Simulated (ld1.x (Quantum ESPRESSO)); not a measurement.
manganese PAW: all-electron and pseudo phase curves

```
Element                 : Mn (Z = 25)
Generator               : ld1.x (Quantum ESPRESSO) 7.5
Type                    : PAW
Functional              : PBE
Relativity              : scalar-relativistic
Frozen core             : [Ne] 3s2
Valence charge          : 13
Reference configuration : 3p6 3d5 4s1 4p0 (charge +1)
Partial waves           : 4s (bound): rcut 2.25, rcutus 2.45 bohr; 4s channel at 0.7 Ry: rcut 2.25, rcutus 2.45 bohr; 3p (bound): rcut 1.50, rcutus 1.80 bohr; 4p (bound, empty): rcut 1.50, rcutus 1.80 bohr; 3d (bound): rcut 1.55, rcutus 1.84 bohr; 3d channel at 0.1 Ry: rcut 1.55, rcutus 1.84 bohr
Local potential         : all-electron potential smoothed inside 1.85 bohr (lloc = -1)
Core correction         : a·sin(br)/r model core inside 0.85 bohr
Augmentation charge     : PSQ, inside the norm-conserving radii
```

The phase is arctan(r·u′/u) with u = r·R(r), unwrapped; energies in Ry, scanned from -7 to 5 Ry. A pole is an energy at which the radial function vanishes at the test radius. The pseudo phase is shifted by a multiple of π to meet the all-electron one at the reference energy, and phase errors are pseudo minus all-electron; the curves can meet again beyond the range given. Levels narrower than the energy grid can be missing from the lists of poles.

Q: For each channel, where are the poles, and over which energies does the pseudopotential scatter like the atom?

A:

| channel | radius (bohr) | reference energy (Ry) | poles, all-electron | poles, pseudo | unbroken range about the reference energy with phases within 0.05 rad | phase error 1 Ry above the reference energy (rad) |
| --- | --- | --- | --- | --- | --- | --- |
| s | 2.65 | -0.87 | -6.90, 0.94 | 0.94, 2.46 | -6.9 to 2.3 | -0.000 |
| p | 2.65 | -0.53 | -4.60, 1.90 | -4.60, 1.87 | below 4.1 | -0.001 |
| d | 2.65 | -1.10 | -0.96, 3.52 | -0.96, 3.54 | the whole range | +0.000 |

Phases in the s channel:

| E (Ry) | all-electron | pseudo |
| --- | --- | --- |
| -7.00 | 1.392 | -1.730 |
| -6.48 | -1.735 | -1.738 |
| -5.96 | -1.746 | -1.748 |
| -5.44 | -1.758 | -1.759 |
| -4.92 | -1.772 | -1.773 |
| -4.40 | -1.789 | -1.790 |
| -3.88 | -1.812 | -1.812 |
| -3.36 | -1.843 | -1.843 |
| -2.84 | -1.888 | -1.889 |
| -2.32 | -1.964 | -1.965 |
| -1.80 | -2.119 | -2.119 |
| -1.28 | -2.568 | -2.568 |
| -0.76 | -3.791 | -3.791 |
| -0.24 | -4.401 | -4.401 |
| 0.28 | -4.596 | -4.596 |
| 0.80 | -4.693 | -4.693 |
| 1.32 | -4.758 | -4.758 |
| 1.84 | -4.812 | -4.815 |
| 2.36 | -4.869 | -4.944 |
| 2.88 | -4.942 | -8.054 |
| 3.40 | -5.059 | -8.159 |
| 3.92 | -5.313 | -8.357 |
| 4.44 | -6.093 | -8.918 |
| 4.96 | -7.133 | -10.066 |

Run time: the calculation behind this took 1.9 s of wall time on one thread (processor not recorded).
